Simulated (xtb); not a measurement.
xtb input (GFN-FF):

```bash
xtb mol.xyz --gfnff --opt tight --chrg 0 --uhf 5
```
mol.xyz:
```
2

Mn    -0.00000000    -0.00000000    -0.39540770
O      0.00000000     0.00000000     1.23564905
```

Output:

```
-----------------------------------------------------------
     |                   =====================                   |
     |                           x T B                           |
     |                   =====================                   |
     |                         S. Grimme                         |
     |          Mulliken Center for Theoretical Chemistry        |
     |                    University of Bonn                     |
      -----------------------------------------------------------

   xtb is free software: you can redistribute it and/or modify it under
   the terms of the GNU Lesser General Public License as published by
   the Free Software Foundation, either version 3 of the License, or
   (at your option) any later version.

   xtb is distributed in the hope that it will be useful,
   but WITHOUT ANY WARRANTY; without even the implied warranty of
   MERCHANTABILITY or FITNESS FOR A PARTICULAR PURPOSE.  See the
   GNU Lesser General Public License for more details.

   Cite this work as:
   * C. Bannwarth, E. Caldeweyher, S. Ehlert, A. Hansen, P. Pracht,
     J. Seibert, S. Spicher, S. Grimme, WIREs Comput. Mol. Sci., 2020, 11,
     e01493. DOI: 10.1002/wcms.1493

   for GFN2-xTB:
   * C. Bannwarth, S. Ehlert and S. Grimme., J. Chem. Theory Comput., 2019,
     15, 1652-1671. DOI: 10.1021/acs.jctc.8b01176
   for GFN1-xTB:
   * S. Grimme, C. Bannwarth, P. Shushkov, J. Chem. Theory Comput., 2017,
     13, 1989-2009. DOI: 10.1021/acs.jctc.7b00118
   for GFN0-xTB:
   * P. Pracht, E. Caldeweyher, S. Ehlert, S. Grimme, ChemRxiv, 2019, preprint.
     DOI: 10.26434/chemrxiv.8326202.v1
   for GFN-FF:
   * S. Spicher and S. Grimme, Angew. Chem. Int. Ed., 2020, 59, 15665-15673.
     DOI: 10.1002/anie.202004239

   for ALPB and GBSA implicit solvation:
   * S. Ehlert, M. Stahn, S. Spicher, S. Grimme, J. Chem. Theory Comput.,
     2021, 17, 4250-4261. DOI: 10.1021/acs.jctc.1c00471

   for ddCOSMO and CPCM-X implicit solvation:
   * M. Stahn, S. Ehlert, S. Grimme, J. Phys. Chem. A,
     2023, XX, XXXX-XXXX. DOI: 10.1021/acs.jpca.3c04382

   for DFT-D4:
   * E. Caldeweyher, C. Bannwarth and S. Grimme, J. Chem. Phys., 2017,
     147, 034112. DOI: 10.1063/1.4993215
   * E. Caldeweyher, S. Ehlert, A. Hansen, H. Neugebauer, S. Spicher,
     C. Bannwarth and S. Grimme, J. Chem. Phys., 2019, 150, 154122.
     DOI: 10.1063/1.5090222
   * E. Caldeweyher, J.-M. Mewes, S. Ehlert and S. Grimme, Phys. Chem. Chem. Phys.
     2020, 22, 8499-8512. DOI: 10.1039/D0CP00502A

   for sTDA-xTB:
   * S. Grimme and C. Bannwarth, J. Chem. Phys., 2016, 145, 054103.
     DOI: 10.1063/1.4959605

   in the mass-spec context:
   * V. Asgeirsson, C. Bauer and S. Grimme, Chem. Sci., 2017, 8, 4879.
[...]

........................................................................
.............................. CYCLE    6 ..............................
........................................................................
     iter. time                 ...        0 min,  0.000 sec
 * total energy  :    -0.2254116 Eh     change       -0.2756132E-09 Eh
   gradient norm :     0.0000001 Eh/α   predicted    -0.1849573E-09 ( -32.89%)
   displ. norm   :     0.0000003 α      lambda       -0.5930982E-09
   maximum displ.:     0.0000003 α      in ANC's #1, #1, #1, ...

   *** GEOMETRY OPTIMIZATION CONVERGED AFTER 6 ITERATIONS ***

------------------------------------------------------------------------
 total energy gain   :        -0.0007476 Eh       -0.4691 kcal/mol
 total RMSD          :         0.0531857 a0        0.0281 Å
 total power (kW/mol):        -0.3271437 (step)-3020.2901 (real)
------------------------------------------------------------------------

 ANCopt (total)                0 d,  0 h,  0 min,  0.001 sec
 optimizer setup                ...        0 min,  0.000 sec ( 12.053%)
 model hessian                  ...        0 min,  0.000 sec (  2.625%)
 ANC generation                 ...        0 min,  0.000 sec ( 14.512%)
 coordinate transformation      ...        0 min,  0.000 sec (  2.944%)
 single point calculation       ...        0 min,  0.000 sec ( 13.358%)
 optimization log               ...        0 min,  0.000 sec ( 11.681%)
 hessian update                 ...        0 min,  0.000 sec (  1.458%)
 rational function              ...        0 min,  0.000 sec ( 18.110%)

================
 final structure:
================
2
 xtb: 6.7.1 (edcfbbe)
Mn           0.00000000000000        0.00000000000000       -0.36726306262218
O            0.00000000000000        0.00000000000000        1.20750441262218
Note: The following floating-point exceptions are signalling: IEEE_DIVIDE_BY_ZERO IEEE_UNDERFLOW_FLAG IEEE_DENORMAL
normal termination of xtb

 Bond Distances (Angstroems)
 ---------------------------
Mn1-O2=1.5748        O2-Mn1=1.5748
 Mn O  Rav=1.5748 sigma=0.0000  Rmin=1.5748  Rmax=1.5748     1

 selected bond angles (degree)
 --------------------

 selected dihedral angles (degree)
 ---------------------------------

           -------------------------------------------------
          |                Final Singlepoint                |
           -------------------------------------------------
         :::::::::::::::::::::::::::::::::::::::::::::::::::::
         ::                     SUMMARY                     ::
         :::::::::::::::::::::::::::::::::::::::::::::::::::::
         :: total energy              -0.225411568875 Eh    ::
         :: gradient norm              0.000000082525 Eh/a0 ::
         ::.................................................::
         :: bond energy               -0.121626510007 Eh    ::
         :: angle energy               0.000000000000 Eh    ::
         :: torsion energy             0.000000000000 Eh    ::
         :: repulsion energy           0.003549463080 Eh    ::
         :: electrostat energy        -0.107024684861 Eh    ::
         :: dispersion energy         -0.000309837087 Eh    ::
         :: HB energy                  0.000000000000 Eh    ::
         :: XB energy                  0.000000000000 Eh    ::
         :: bonded atm energy          0.000000000000 Eh    ::
         :: external energy            0.000000000000 Eh    ::
         :: add. restraining           0.000000000000 Eh    ::
         :: total charge              -0.000000000000 e     ::
         :::::::::::::::::::::::::::::::::::::::::::::::::::::

           -------------------------------------------------
          |                Property Printout                |
           -------------------------------------------------

molecular dipole:
                 x           y           z       tot (Debye)
 q only:        0.000       0.000      -1.378       3.503
           -------------------------------------------------
          |                Geometry Summary                 |
           -------------------------------------------------

      molecular mass/u    :       70.9374488
   center of mass at/Å    :        0.0000000       0.0000000      -0.0120862
  moments of inertia/u·Å² :        0.0000000E+00   0.3072801E+02   0.3072801E+02
rotational constants/cm⁻¹ :             Infinity   0.5486080E+00   0.5486080E+00

 * 1 selected distances

     #   Z          #   Z                                           value/Å
     0   0          0   0                                         0.0000000 (max)

 * 0 distinct bonds (by element types)

   Z      Z             #   av. dist./Å        max./Å        min./Å

optimized geometry written to: xtbopt.xyz

           -------------------------------------------------
          | TOTAL ENERGY               -0.225411568875 Eh   |
          | GRADIENT NORM               0.000000082525 Eh/α |
           -------------------------------------------------
########################################################################
[WARNING] Runtime exception occurred
-1- gfnff_setup: Could not read topology file.
########################################################################

------------------------------------------------------------------------
------------------------------------------------------------------------
 total:
 SCF:
 ANC optimizer:
```
